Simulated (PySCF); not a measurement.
A PySCF script (with the pyscf-properties extension) for the NMR shieldings of SMILES CC(C)(C)BCB(F)Br, C5H12B2BrF, on a GFN2-xTB geometry:

```python
import basis_set_exchange as bse
import numpy as np
from pyscf import gto, dft
from pyscf.prop import nmr

atoms = """
C    -0.893530   -1.371307   -0.015233
C    -0.735727    0.150358    0.097670
C    -0.995005    0.763520   -1.294911
C    -1.816761    0.679618    1.057516
B     0.698348    0.651381    0.566729
C     1.934716   -0.322155    0.762740
B     2.662868   -0.434545   -0.621568
F     2.371402   -1.400753   -1.471353
Br    3.938764    0.810475   -1.223498
H    -1.891439   -1.623476   -0.370251
H    -0.172389   -1.786306   -0.715256
H    -0.752955   -1.848877    0.952309
H    -0.926971    1.848261   -1.261509
H    -1.990419    0.490587   -1.641205
H    -0.270579    0.396946   -2.019852
H    -1.771042    1.763076    1.133659
H    -1.680505    0.260910    2.052323
H    -2.807478    0.400757    0.701971
H     0.871669    1.801328    0.710387
H     2.608693    0.097186    1.511083
H     1.609421   -1.310041    1.087779
"""
names = dict.fromkeys(["C", "B", "F", "Br", "H"], "pcSseg-1")
basis = {el: gto.basis.parse(bse.get_basis(n, elements=[el], fmt="nwchem")) for el, n in names.items()}
mol = gto.M(atom=atoms, basis=basis, charge=0, verbose=0)
mf = dft.RKS(mol, xc="PBE0")
mf.grids.level = 2
mf.grids.alignment = dft.numint.BLKSIZE   # the property module wants whole blocks of grid points
mf.conv_tol = 1e-9
mf.kernel()

calc = nmr.RKS(mf)   # GIAO
C = mf.mo_coeff
Co = C[:, mf.mo_occ > 0]
resp = mf.gen_response(singlet=True, hermi=2)
def vind(x):   # induced exchange potential for any number of trial vectors
    d = np.einsum("pi,xij,qj->xpq", C, 2 * x.reshape(-1, C.shape[1], Co.shape[1]), Co, optimize=True)
    return np.einsum("xpq,pi,qj->xij", resp(d - d.transpose(0, 2, 1)), C, Co, optimize=True).ravel()
mo1, _ = nmr.rhf.solve_mo1(calc, with_cphf=vind)
sigma = calc.kernel(mo1)
for i, s in enumerate(sigma):   # ppm
    print("%2d %-2s %9.2f" % (i, mol.atom_pure_symbol(i), np.trace(s) / 3))
```

Problem. What are the results?

Solution. 
```
 0 C     158.35
 1 C     153.85
 2 C     161.04
 3 C     159.07
 4 B      11.32
 5 C     146.50
 6 B      51.76
 7 F     167.29
 8 Br   2234.87
 9 H      30.94
10 H      30.09
11 H      30.51
12 H      30.68
13 H      30.82
14 H      31.10
15 H      30.44
16 H      30.78
17 H      30.81
18 H      24.13
19 H      28.86
20 H      29.14
```

These numbers come from an equivalent density-fitted implementation of the same equations, which agrees with the script to about 0.01 ppm for H and up to a few tenths of a ppm for heavy atoms, so last digits may differ.

Relativistic effects, spin–orbit coupling among them, are left out; they matter for Br and for the light atoms bonded to it.

Size and cost of the density-fitted run: 237 basis functions, 100 s wall time on 1 thread of an Arm Neoverse N1, shared host; peak memory 1.1 GiB.
